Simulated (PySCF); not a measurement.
Method: core-valence-separated Tamm–Dancoff BHandHLYP/aug-pcX-1 (pcseg-1 on H) in PySCF, non-relativistic, gas phase, PBE0-D3(BJ)/def2-SVP geometry. The energies are unshifted.

Main lines of an unknown, eV (oscillator strength): C K: 282.7 (0.057), 282.9 (0.061), 283.2 (0.067), 285.8 (0.008), 285.9 (0.007); N K: 396.3 (0.059), 401.4 (0.006). Listed: the first five lines at most of each edge with a tenth or more of its strongest line's intensity; roots within 0.03 eV on the same or equivalent atoms are summed. Only the lowest roots were sought, and the top ones are left out.

Question: Which candidate gives them?
A. `C=C1C[C@@H]1/C=N/C`
B. `C/N=C\C(=C)C=C`
C. `N[C@H]1C=CC=CC1`
D. `[nH]1c(C)ccc1C`

Answer: A. 

- `C=C1C[C@@H]1/C=N/C`: C K: 282.7 (0.057), 282.9 (0.061), 283.2 (0.067), 285.8 (0.008), 285.9 (0.007); N K: 396.3 (0.059), 401.4 (0.006). First C line listed at 282.7 eV, hole on the terminal =CH2 carbon (1s→π*); first N line listed at 396.3 eV, hole on the imine nitrogen.
- `N[C@H]1C=CC=CC1`: C K: 282.2 (0.057), 282.3 (0.057), 282.7 (0.101), 285.5 (0.018), 285.8 (0.020); N K: 399.2 (0.013), 400.0 (0.007), 400.1 (0.033), 401.2 (0.008), 401.7 (0.005). First C line listed at 282.2 eV, hole on the alkene CH carbon (1s→π*); first N line listed at 399.2 eV, hole on the primary amine nitrogen.
- `C=CC(=C)/C=N\C`: C K: 282.1 (0.057), 282.2 (0.059), 282.7 (0.014), 282.8 (0.092), 283.0 (0.066); N K: 396.1 (0.061). First C line listed at 282.1 eV, hole on the terminal =CH2 carbon (1s→π*); first N line listed at 396.1 eV, hole on the imine nitrogen.
- `Cc1ccc(C)[nH]1`: C K: 283.9 (0.110), 284.4 (0.128), 285.4 (0.025), 285.5 (0.014), 286.1 (0.048); N K: 400.2 (0.037), 400.5 (0.021), 402.6 (0.006), 402.9 (0.004). First C line listed at 283.9 eV, hole on the aromatic CH carbon; first N line listed at 400.2 eV, hole on the pyrrole-type nitrogen (1s→π*).

One conformer each; other structures than these candidates weren't tested.

The values belong to the conformer `[CH2:1]=[C:2]1[CH2:3][C@@H:4]1/[CH:5]=[N:6]/[CH3:7]`: C3–C4–C5–N6 148°.

Time and hardware: 4 timed runs behind this (inputs of 16 atoms) took 52 to 95 s of wall time each, on one thread (processor not recorded).
